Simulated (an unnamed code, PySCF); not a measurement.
In(Cl)2(OH)(NH3) (Cl₂H₄InNO), SMILES N.[Cl][In]([OH])[Cl] (of its parts, which are bonded in the computed structure), neutral, multiplicity 1.

Coordinates come from a B3LYP-D3(BJ)/def2-SVP optimisation. The structure was generated by enumeration; whether it is a known compound was not checked. The def2 effective core potentials stand for the cores of In; spin–orbit coupling is left out. One conformer was computed; it need not be the lowest.

Vertical ionisation energy (IE) and electron affinity (EA) in eV. Rows of orbital energies are one-electron estimates. Where ΔSCF, EOM or ADC give a negative EA the extra electron is unbound and the value depends on the basis.

| level | IE | EA |
|---|---|---|
| −ε(HOMO), −ε(LUMO), HF/def2-TZVP (PySCF) | 11.80 | -1.59 |
| −ε(HOMO), −ε(LUMO), PBE/def2-TZVP (PySCF) | 6.65 | 2.54 |
| ΔSCF, PBE0/def2-SVPD (unnamed code), final states of multiplicity 2 and 2 | [?] | [?] |
| ΔSCF, PBE/def2-SVPD (unnamed code), final states of multiplicity 2 and 2 | 9.75 | 0.60 |

Question: Complete the blanks. (The exact figures need the calculation; the answer reports its results.)

Answer: 
- ΔSCF, PBE0/def2-SVPD (unnamed code), final states of multiplicity 2 and 2, IE: 10.39
- ΔSCF, PBE0/def2-SVPD (unnamed code), final states of multiplicity 2 and 2, EA: 0.41

Question: What vertical singlet–triplet gap does ΔSCF give with PBE0/def2-SVPD (unnamed code) and with PBE/def2-SVPD (unnamed code)? (An estimate is asked for; the answer gives what the named calculation found.)

Answer: 4.94 and 4.30 eV (triplet above singlet where positive).
